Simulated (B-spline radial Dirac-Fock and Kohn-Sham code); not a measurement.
Compton profile of Pu¹⁹⁺

System: Pu¹⁹⁺ in the configuration 1s2 2s2 2p6 3s2 3p6 3d10 4s2 4p6 4d10 4f14 5s2 5p6 5d7.

Input file task.json (cfg lists n, l and occupation; rrms is the nuclear radius in fm):

```json
{"items": [{
  "Z": 94,
  "q": 19,
  "cfg": [[1, 0, 2], [2, 0, 2], [2, 1, 6], [3, 0, 2], [3, 1, 6], [3, 2, 10], [4, 0, 2], [4, 1, 6], [4, 2, 10], [4, 3, 14], [5, 0, 2], [5, 1, 6], [5, 2, 7]],
  "A": 244,
  "rrms": 5.8948,
  "do": ["scatter"],
  "s": [0.0, 0.1, 0.12, 0.15, 0.18, 0.22, 0.27, 0.32, 0.39, 0.48, 0.58, 0.71, 0.86, 1.05, 1.28, 1.55, 1.89, 2.3, 2.8, 3.4, 4.14, 5.04, 6.13],
  "pz": [0, 0.1, 0.2, 0.3, 0.4, 0.5, 0.6, 0.8, 1.0, 1.2, 1.4, 1.6, 1.8, 2.0, 2.5, 3.0, 4.0, 5.0, 7.0, 10.0, 15.0, 20.0, 30.0, 40.0, 60.0, 100.0],
  "hv_scatter": [8047.8, 10000, 17479.3, 20000, 100000, 200000, 500000, 1000000]
}]}
```

Launch: `python xray_run.py task.json out`

Level of theory: the impulse approximation on Dirac-Fock densities; an atomic code on a B-spline grid. pz is in atomic units of momentum; subshell profiles are per electron, for a selection of subshells; open shells are spread over both j values by their weights.

```tsv
pz	J total	J 2p3/2	J 3p3/2	J 4p1/2	J 5d5/2
0	4.788	0.0149	0.0369	0.0695	0.125
0.3	4.776	0.0149	0.0369	0.0695	0.125
0.4	4.767	0.0149	0.0369	0.0695	0.125
0.5	4.755	0.0149	0.0369	0.0695	0.125
0.6	4.740	0.0149	0.0369	0.0695	0.125
0.8	4.702	0.0149	0.0369	0.0695	0.125
1	4.651	0.0149	0.0369	0.0694	0.125
1.2	4.586	0.0149	0.0369	0.0693	0.124
1.4	4.508	0.0149	0.0369	0.0692	0.124
1.6	4.416	0.0149	0.0369	0.0690	0.122
1.8	4.309	0.0149	0.0369	0.0687	0.120
2	4.189	0.0149	0.0368	0.0683	0.117
2.5	3.844	0.0149	0.0368	0.0669	0.104
3	3.468	0.0148	0.0366	0.0645	0.0849
4	2.802	0.0148	0.0362	0.0570	0.0435
5	2.356	0.0148	0.0353	0.0466	0.0173
7	1.786	0.0148	0.0319	0.0245	0.00701
10	1.113	0.0145	0.0237	0.00723	0.00478
15	0.5534	0.0136	0.00974	0.00486	0.000716
20	0.3184	0.0119	0.00317	0.00283	0.000505
30	0.1292	0.00763	0.00160	0.000385	0.000245
40	0.06250	0.00415	0.00128	0.000281	6.78e-05
60	0.02065	0.00105	0.000380	0.000153	5.33e-06
100	0.004954	8.58e-05	2.94e-05	2.24e-05	< 1e-6
```

J(0) = 4.788. The 5p3/2 subshell gives the largest part, 13 %.

Mean momentum ⟨p⟩ by subshell (a.u.): 1s1/2 116, 2s1/2 41.2, 2p1/2 53.4, 2p3/2 42.4, 3s1/2 20.4, 3p1/2 24.2, 3p3/2 20.9, 3d3/2 25.1, 3d5/2 24.2, 4s1/2 10.9, 4p1/2 12.3, 4p3/2 11.0, 4d3/2 12.3, 4d5/2 11.9, 4f5/2 13.1, 4f7/2 12.9, 5s1/2 5.72, 5p1/2 6.20, 5p3/2 5.66, 5d3/2 6.00, 5d5/2 5.84.

Values without a named source are computed, but for edge energies of neutral atoms, which are taken from tables.
